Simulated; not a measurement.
Ni(C5H4Et)2 (C₁₄H₁₈Ni). The state is a triplet with charge 0. Geometry PBE-D4/def2-SVP, basis def2-TZVP.

```xyz
33

C    -1.844   -1.151   -0.227
C    -3.093   -0.707   -0.934
C    -4.200   -1.773   -0.910
C    -1.558   -1.007    1.175
C    -0.292   -1.619    1.449
C     0.214   -2.152    0.219
C    -0.742   -1.867   -0.810
C     1.844    1.150    0.228
C     3.117    0.682    0.873
C     4.231    1.740    0.827
C     0.773    1.863    0.869
C    -0.221    2.178   -0.115
C     0.230    1.666   -1.374
C     1.501    1.038   -1.164
Ni   -0.009    0.010    0.025
H    -3.467    0.230   -0.469
H    -2.848   -0.449   -1.987
H    -4.486   -2.027    0.131
H    -3.861   -2.710   -1.396
H    -5.110   -1.423   -1.439
H    -2.200   -0.498    1.905
H     0.206   -1.664    2.425
H     1.168   -2.678    0.087
H    -0.647   -2.134   -1.870
H     2.913    0.401    1.929
H     3.465   -0.247    0.371
H     3.921    2.668    1.349
H     4.474    2.016   -0.220
H     5.160    1.371    1.308
H     0.723    2.108    1.938
H    -1.164    2.708    0.066
H    -0.306    1.736   -2.329
H     2.109    0.540   -1.931
```

```
run  HOMO (eV)  LUMO (eV)
  A      -7.29       1.01
  B      -3.90      -2.19
  C      -3.58      -2.52
  D      -4.99      -0.94
```

LC-ωPBE has ω = 0.4 bohr⁻¹. Single mean-field runs in def2-TZVP are fitted with def2-universal-jkfit. Another isomer (triplet) lies 0.27 eV lower at PBE0-D4/def2-TZVP; other spin states weren't run for this one.

HOMO and LUMO are taken over both spins.

The runs used LC-ωPBE, PBE, PBE0, r2SCAN. Estimate which is which.

A LC-ωPBE (range-separated); B r2SCAN (0 % exact exchange); C PBE (0 % exact exchange); D PBE0 (25 % exact exchange). Exact exchange lowers occupied and raises empty levels; among semilocal functionals meta-GGAs tend to open the gap a little, and such runs are hard to tell apart. The gap grows from 1.06 eV (PBE) to 8.30 eV (LC-ωPBE).

Run times: 4 timed runs behind this (inputs of 33 atoms) took 7 to 9 s of wall time each, on one NVIDIA H100 GPU, with 2 threads of AMD EPYC 7R13. Among them: LC-wPBE/def2-TZVP single point, 7.5 s; PBE-D4/def2-TZVP single point, 7.5 s; PBE0-D4/def2-TZVP single point, 9 s. Launch command: `dft run in.yaml --threads 2 --pin off --events-out ev --progress --plain --max-ram 22528MiB --backend cuda --devices 0, --max-vram 18GiB`. The times give a sense of scale, and aren't a controlled comparison. The hosts and some GPUs were shared with other jobs. The program was a development build.
